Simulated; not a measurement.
The numbers below are computed, except where a source is named.
All-electron atom: Fm+ in [Rn] 5f12 7s1. Level of theory: scalar-relativistic Kohn-Sham, LDA (Slater exchange, Perdew-Wang correlation), spin-polarised, spherical densities, point nucleus; open shells are filled with parallel spins first (spin-orbit coupling, left out, can overturn this in heavy ions) (a radial shooting solver on a logarithmic mesh with Libxc functionals).

Radial electron density D(r) = 4 pi r^2 rho(r):

r (bohr),D(r) (e/bohr),spin D(r)
0.001296,47.38,0.00107
0.001521,56.27,0.00125
0.001785,66.28,0.00144
0.002095,77.34,0.00164
0.002458,89.25,0.00183
0.002885,101.7,0.00200
0.003358,113.5,0.00212
0.003941,125.3,0.00218
0.004625,135.5,0.00215
0.005428,143.4,0.00199
0.006369,148.0,0.00168
0.007474,148.8,0.00124
0.008771,145.9,0.000696
0.01029,140.1,0.000143
0.01198,133.9,-0.000265
0.01406,129.3,-0.000404
0.0165,129.9,-0.0000887
0.01937,138.3,0.000740
0.02273,154.4,0.00193
0.02667,174.9,0.00307
0.0313,193.2,0.00356
0.03673,201.7,0.00300
0.04275,196.6,0.00190
0.05017,180.5,0.00201
0.05888,164.2,0.00718
0.0691,160.5,0.0227
0.08108,173.6,0.0546
0.09515,192.0,0.109
0.1117,195.9,0.194
0.131,175.1,0.312
0.1525,145.0,0.446
0.179,127.2,0.568
0.2101,134.0,0.600
0.2465,146.8,0.482
0.2893,138.5,0.244
0.3395,106.2,0.0371
0.3984,71.77,0.0520
0.4675,54.58,0.394
0.5443,52.03,0.967
0.6387,50.47,1.63
0.7496,43.13,2.10
0.8796,32.98,2.21
1.032,24.42,1.93
1.211,18.21,1.42
1.422,13.18,0.892
1.668,8.757,0.530
1.942,5.350,0.391
2.279,2.886,0.394
2.674,1.486,0.431
3.138,0.7901,0.416
3.683,0.4411,0.329
4.322,0.2369,0.208
5.072,0.1090,0.103
5.952,0.03943,0.0382
6.929,0.01140,0.0112
8.131,0.002207,0.00218
9.542,0.0002891,0.000287

D(r) has 4 maxima, at r = 0.00712, 0.0373, 0.106, 0.255 bohr, and minima at 0.0150, 0.0659, 0.183 bohr, inside which lie 1.81, 10.69, 30.16 electrons.

Run time: the calculation behind this took 0.43 s on one thread (processor not recorded).
